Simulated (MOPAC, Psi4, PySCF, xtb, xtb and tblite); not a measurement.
Conformational energy of SMILES COc1ccsc1-c1ccc[se]1 (C9H8OSSe). Scanned: dihedral C1–O2–C3–C4; all other coordinates were relaxed at GFN2-xTB. Points at φ and −φ are mirror images.

Geometry of the scan point at 60° (Å):
```
20

C     -2.3416    -1.4997    -1.3837
O     -1.1085    -0.9690    -0.9362
C     -1.1758     0.2618    -0.3380
C     -1.9099     0.5979     0.8236
C     -1.6892     1.8778     1.2172
S     -0.5628     2.6957     0.2052
C     -0.3802     1.2906    -0.7973
C      0.4971     1.2283    -1.9176
C      1.2683     2.2332    -2.4416
C      2.0331     1.8691    -3.5682
C      1.8919     0.5747    -3.9580
Se     0.7139    -0.3707    -2.8793
H     -3.0126    -1.7036    -0.5441
H     -2.1003    -2.4310    -1.8919
H     -2.8346    -0.8183    -2.0831
H     -2.5716    -0.0797     1.3321
H     -2.1109     2.3959     2.0545
H      1.2794     3.2233    -2.0164
H      2.6779     2.5680    -4.0747
H      2.3866     0.1092    -4.7909
```

Levels of theory: GFN2-xTB (xtb and tblite); PBE0/def2-SVP // GFN2-xTB (Psi4); PBE0-D3(BJ)/def2-SVP // GFN2-xTB (Psi4); PBE/def2-SVP // GFN2-xTB (Psi4); PBE-D3(BJ)/def2-SVP // GFN2-xTB (Psi4); AM1, restricted, heats of formation // GFN2-xTB (MOPAC); PM3, restricted, heats of formation // GFN2-xTB (MOPAC); GFN1-xTB // GFN2-xTB (xtb); RKS-B3LYP/6-31G* = restricted B3LYP/6-31G*, spherical d, density fitting // GFN2-xTB in PySCF.

Least-squares fit of E(φ) = a0 + Σ (a_n cos nφ + b_n sin nφ), n = 1 to 4, to the 24 scan points, in kcal/mol above the lowest point of each profile (levels whose profile four harmonics don't fit are not listed):

| method | a0 | a1 | b1 | a2 | b2 | a3 | b3 | a4 | b4 | rms of fit |
|---|---|---|---|---|---|---|---|---|---|---|
| GFN2-xTB | 5.28 | -5.22 | 0.00 | 0.08 | 0.00 | 0.16 | 0.00 | -0.50 | 0.00 | 0.17 |
| PBE0/def2-SVP | 2.54 | -2.77 | 0.00 | 0.20 | 0.00 | 0.33 | 0.00 | -0.33 | 0.00 | 0.13 |
| PBE0-D3(BJ)/def2-SVP | 2.23 | -2.50 | 0.00 | 0.29 | 0.00 | 0.28 | 0.00 | -0.34 | 0.00 | 0.12 |
| PBE/def2-SVP | 2.74 | -2.83 | 0.00 | 0.05 | 0.00 | 0.31 | 0.00 | -0.30 | 0.00 | 0.14 |
| PBE-D3(BJ)/def2-SVP | 2.44 | -2.56 | 0.00 | 0.15 | 0.00 | 0.25 | 0.00 | -0.31 | 0.00 | 0.13 |
| AM1 | 0.69 | -0.89 | 0.00 | 0.37 | 0.00 | 0.10 | 0.00 | -0.14 | 0.00 | 0.03 |
| PM3 | 2.20 | -2.98 | 0.00 | 0.95 | 0.00 | 0.13 | 0.00 | -0.51 | 0.00 | 0.22 |
| GFN1-xTB | 2.87 | -3.23 | 0.00 | 0.39 | 0.00 | 0.12 | 0.00 | -0.14 | 0.00 | 0.15 |
| RKS-B3LYP/6-31G* | 2.15 | -2.61 | 0.00 | 0.37 | 0.00 | 0.38 | 0.00 | -0.30 | 0.00 | 0.13 |
